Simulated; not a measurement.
Task: Isoelectronic series with 9 electrons, all held in the configuration [He] 2s2 2p5, which need not be the ground one along the series. Method: scalar-relativistic Kohn-Sham, r2SCAN, spin-polarised, spherical densities, finite nucleus; open shells are filled with parallel spins first (spin-orbit coupling, left out, can overturn this in heavy ions); meta-GGA in the generalised Kohn-Sham scheme; Fermi nuclear charge, rms radius of each element as measured or else 0.836 A^(1/3) + 0.57 fm; computed with a radial shooting solver on a logarithmic mesh with Libxc functionals. Total energies (hartree) and mean radii <r> (bohr):

| ion | E (hartree) | 2p down | 2p up | 2s down |
|---|---|---|---|---|
| F | -99.79737 | 1.126 | 1.076 | 1.011 |
| Si5+ | -280.01046 | 0.5090 | 0.5039 | 0.5484 |
| K10+ | -555.27167 | 0.3348 | 0.3328 | 0.3746 |
| Cr15+ | -926.52389 | 0.2496 | 0.2486 | 0.2839 |
| Cu20+ | -1395.17272 | 0.1989 | 0.1982 | 0.2281 |
| Se25+ | -1963.03913 | 0.1651 | 0.1647 | 0.1901 |
| Ru35+ | -3405.95373 | 0.1228 | 0.1226 | 0.1416 |
| In40+ | -4287.03061 | 0.1086 | 0.1085 | 0.1251 |
| Xe45+ | -5279.51075 | 0.09727 | 0.09712 | 0.1117 |
| Pr50+ | -6388.0134 | 0.08792 | 0.08780 | 0.1005 |
| Gd55+ | -7617.9361 | 0.08009 | 0.07999 | 0.09114 |
| Tm60+ | -8975.7983 | 0.07343 | 0.07334 | 0.08305 |
| W65+ | -10469.1598 | 0.06768 | 0.06761 | 0.07599 |
| Au70+ | -12107.2202 | 0.06267 | 0.06261 | 0.06976 |
| Ac80+ | -15863.2385 | 0.05434 | 0.05429 | 0.05916 |
| Pu85+ | -18010.1064 | 0.05082 | 0.05078 | 0.05457 |
| Es90+ | -20363.5145 | 0.04765 | 0.04762 | 0.05035 |
| Rf95+ | -22946.4135 | 0.04478 | 0.04475 | 0.04642 |
| Mt100+ | -25792.1381 | 0.04215 | 0.04213 | 0.04275 |
| Fl105+ | -28941.0816 | 0.03975 | 0.03972 | 0.03927 |

Estimate the row of Po75+.

Result: E (hartree) -13900.8030; 2p down 0.05826; 2p up 0.05821; 2s down 0.06419.

Timing: 21 timed runs behind this took 0.07 to 0.11 s of wall time each (median 0.08 s), on one thread (processor not recorded).
